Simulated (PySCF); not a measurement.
HO$_{3}$S, charge -1, singlet, at a GFN2-xTB geometry (a state made from the parent by changing its charge); MN15/6-311G** (PySCF).

Input for PySCF:
```python
from pyscf import gto, scf, dft

mol = gto.Mole()
mol.atom = '''
    O    -0.30337657    1.37094129    0.14916757
    S    -0.22682072   -0.02602722   -0.35122204
    O    -0.98528832   -0.96344190    0.49967529
    O     1.51716200   -0.40113072   -0.00777511
    H     1.80115449    0.36548603    0.49101065
'''
mol.basis = '6-311g**'
mol.charge = -1
mol.verbose = 4
mol.build()

mf = dft.RKS(mol)
mf.xc = 'mn15'
mf.small_rho_cutoff = 0
mf.kernel()
mf.analyze()
```

Task: Write the output that PySCF gives for this input, abridged.

Result: 
```
PySCF version 2.14.0

[INPUT] verbose = 4
[INPUT] num. atoms = 5
[INPUT] num. electrons = 42
[INPUT] charge = -1
[INPUT] spin (= nelec alpha-beta = 2S) = 0
[INPUT] symmetry False subgroup None
[INPUT] Mole.unit = angstrom
[INPUT] Symbol           X                Y                Z      unit          X                Y                Z       unit  Magmom
[...]
nuclear repulsion = 180.194173586739
number of shells = 40
number of NR pGTOs = 146
number of NR cGTOs = 86
basis = 6-311g**
ecp = {}

******** <class 'pyscf.dft.rks.RKS'> ********
method = RKS
initial guess = minao
damping factor = 0
level_shift factor = 0
DIIS = <class 'pyscf.scf.diis.CDIIS'>
diis_start_cycle = 1
diis_space = 8
diis_damp = 0
SCF conv_tol = 1e-09
SCF conv_tol_grad = None
SCF max_cycles = 50
direct_scf = True
direct_scf_tol = 1e-13
XC library pyscf.dft.libxc version 7.1.2
    S. Lehtola, C. Steigemann, M. J. T. Oliveira, and M. A. L. Marques,  SoftwareX 7, 1–5 (2018)
XC functionals = mn15
    H. S. Yu, X. He, S. L. Li, and D. G. Truhlar,  Chem. Sci. 7, 5032–5051 (2016)
    H. S. Yu, X. He, S. L. Li, and D. G. Truhlar,  Chem. Sci. 7, 5032–5051 (2016)
radial grids:
    Treutler-Ahlrichs [JCP 102, 346 (1995); DOI:10.1063/1.469408] (M4) radial grids

becke partition: Becke, JCP 88, 2547 (1988); DOI:10.1063/1.454033
pruning grids: <function nwchem_prune>
grids dens level: 3
symmetrized grids: False
atomic radii adjust function: <function treutler_atomic_radii_adjust>
small_rho_cutoff = 0
Set gradient conv threshold to 3.16228e-05
Initial guess from minao.
tot grids = 70936
init E= -624.728747773434
[...]
cycle= 1 E= -623.922585393666  delta_E= 0.806  |g|= 1.35  |ddm|= 2.38
[...]
cycle= 2 E= -623.541560046457  delta_E= 0.381  |g|=    2  |ddm|= 2.02
[...]
cycle= 3 E= -624.217698646406  delta_E= -0.676  |g|= 0.174  |ddm|= 1.31
[...]
cycle= 4 E= -624.220457554412  delta_E= -0.00276  |g|= 0.124  |ddm|= 0.185
[...]
cycle= 5 E= -624.223014473614  delta_E= -0.00256  |g|= 0.0222  |ddm|= 0.0838
[...]
cycle= 6 E= -624.22309844047  delta_E= -8.4e-05  |g|= 0.00492  |ddm|= 0.02
[...]
cycle= 7 E= -624.223100708423  delta_E= -2.27e-06  |g|= 0.00367  |ddm|= 0.00565
[...]
cycle= 8 E= -624.223103117665  delta_E= -2.41e-06  |g|= 0.00059  |ddm|= 0.00277
[...]
cycle= 9 E= -624.223103218746  delta_E= -1.01e-07  |g|= 0.000115  |ddm|= 0.00101
[...]
cycle= 10 E= -624.223103225049  delta_E= -6.3e-09  |g|= 2.24e-05  |ddm|= 0.000324
[...]
cycle= 11 E= -624.223103225275  delta_E= -2.26e-10  |g|= 3.65e-06  |ddm|= 5.2e-05
[...]
Extra cycle  E= -624.223103225289  delta_E= -1.43e-11  |g|= 1.82e-06  |ddm|= 9.06e-06
converged SCF energy = -624.223103225289
**** SCF Summaries ****
Total Energy =                        -624.223103225289378
Nuclear Repulsion Energy =             180.194173586738714
One-electron Energy =                -1230.021035979648332
Two-electron Energy =                  425.603759167620240
Two-electron Coulomb Energy =          477.563939106321243
DFT Exchange-Correlation Energy =      -51.960179938700989
HOMO-LUMO gap [eV] =                     8.796027243539390
**** MO energy ****
[...]
 ** Mulliken pop on meta-lowdin orthogonal AOs  **
 ** Mulliken pop  **
 ** Mulliken atomic charges  **
charge of    0O =     -0.88570
charge of    1S =      1.23342
charge of    2O =     -0.86042
charge of    3O =     -0.76243
charge of    4H =      0.27513

WARN: System has nonzero charge -1; the dipole moment is origin-dependent.
Location of origin: [0. 0. 0.]

Dipole moment(X, Y, Z, Debye):  1.13092,  0.63213, -0.89980
```
